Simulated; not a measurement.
All-electron atom: Br IX in [Ne] 3p6 3d9 4f2 (not the ground configuration).

Method: Dirac Kohn-Sham, Wu-Cohen GGA, spin-unpolarised, spherical densities, finite nucleus; open shells fill j = l - 1/2 first; Fermi nuclear charge, rms radius 4.1629 fm; computed with a radial shooting solver on a logarithmic mesh with Libxc functionals.

Energy parts (eV):
total: -69681.087
kinetic: 71446.490
electron-nucleus: -163357.943
Hartree: 24529.678
exchange-correlation: -2299.311

Orbitals (lengths in bohr, moments of r in powers of bohr; r(90%) holds 90 % of the orbital's charge):
orbital  occ.  eigenvalue (eV)  r(90%)
1s1/2       2        -13525.67  0.0764
2s1/2       2        -1935.809   0.293
2p1/2       2        -1765.433   0.266
2p3/2       4        -1717.701   0.271
3p1/2       2        -362.1376   0.805
3p3/2       4        -354.6051   0.817
3d3/2       4        -250.5830   0.842
3d5/2       5        -249.2728   0.846
4f5/2       2         -70.0070    2.56
4f7/2       0         -69.9888    2.56

The highest occupied level is 4f5/2 at -70.007 eV. The electron density at the nucleus is 4.363e+04 e/bohr^3. Summed over all electrons, <r^2> = 12.08 bohr^2, which gives a Langevin (diamagnetic) susceptibility term of -9.57 x 10^-6 cm^3/mol. The density falls to 0.001 e/bohr^3 at r = 3.16 bohr.

The calculation behind this took 0.06 s of wall time on one thread (processor not recorded).
